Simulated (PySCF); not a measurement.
**Telling isomers of C5H12N2Si2 apart by NMR**

[PySCF 2.14.0 with density-fitted response routines: geometry from GFN2-xTB; shielding tensors at PBE0/pcSseg-1 (GIAO); one computed conformer; averaged over atoms made equivalent by symmetry, fast rotation or ring inversion; no solvent; non-relativistic Hamiltonian]

Referencing at the same level of theory: 1H and 13C against TMS. Where no couplings were computed, multiplicities follow the n + 1 count of equivalent neighbours, and m marks all less simple cases (inequivalent or close neighbours, rings, F or P nearby). Shifts are as computed. Against solution values, carbons near 30 ppm lie about +3 ppm off and those near 130 ppm about +5 ppm. Of 1211 compounds with measured shifts, 218 miss one by over three times the rms of a fit or turn the order of signals round; such compounds aren't used in these exercises. OH and NH positions are gas-phase values without hydrogen bonding to other molecules.

(1) Tabulate the signals of `C[SiH](C)n1ccc([SiH3])n1`, `CN[Si@H]1C=C[Si@H](N)C=C1` and their relative energies.

(2) What is the quickest way to tell C[SiH](C)n1ccc([SiH3])n1 from CN[Si@H]1C=C[Si@H](N)C=C1?

Results:

(1) 
| SMILES | carbon types | δC | δH | E rel. (kcal/mol) |
| --- | --- | --- | --- | --- |
| C[SiH](C)n1ccc([SiH3])n1 | 1×C 2×CH 2×CH3 | 148.5, 138.3, 121.6, -1.6 | 7.70 (m, 1H), 6.88 (m, 1H), 5.46 (sept, 1H), 4.53 (s, 3H), 0.59 (d, 6H) | 0.0 |
| CN[Si@H]1C=C[Si@H](N)C=C1 | 4×CH 1×CH3 | 156.0, 154.2, 31.8 | 7.38 (m, 2H), 7.33 (m, 2H), 5.27 (m, 1H), 5.01 (m, 1H), 2.86 (s, 3H), 0.17 (br s, 2H), -0.09 (br s, 1H) | 2.6 |

Energies are electronic energies at PBE0/pcSseg-1 on these geometries, without zero-point or thermal terms, each for the one conformer computed, which needn't be the lowest.

(2) Count the carbon signals: 4 against 3. The first has a substituted aromatic carbon next to a ring nitrogen (C) at 148.5 ppm, the second a methyl carbon bonded to N (CH3) at 31.8 ppm. Their most deshielded carbons lie at 148.5 and 156.0 ppm.

Time and hardware: of two timed runs behind this (PBE0/pcSseg-1 NMR shielding; inputs of 21 atoms), the shorter took 40 s of wall time and the longer 2.2 min, on one thread of Arm Neoverse V2 (where recorded). Some hosts were shared with other jobs, which can slow a run.
